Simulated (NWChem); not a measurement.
|  | SMILES | formula | geometry optimised at |
|---|---|---|---|
| A | C[Si@@H](Cl)C(F)F | C2H5ClF2Si | PBE0/def2-SVP |
| B | C([O][GeH3])=C | C2H6GeO | PBE0/def2-SVP |
| C | OB1C=CC=N1 | C3H4BNO | B3LYP/6-31G* (spherical d) |
| D | B1(C=NC1)C=O | C3H4BNO | B3LYP/6-31G* (spherical d) |

### Question
Rank by dipole moment, lowest first, as NWChem gives it at B3LYP/def2-SVP. Flexible species stand in one conformer each, which need not be the lowest.

### Answer
C (0.82 D), D (1.61 D), B (1.98 D), A (3.03 D)
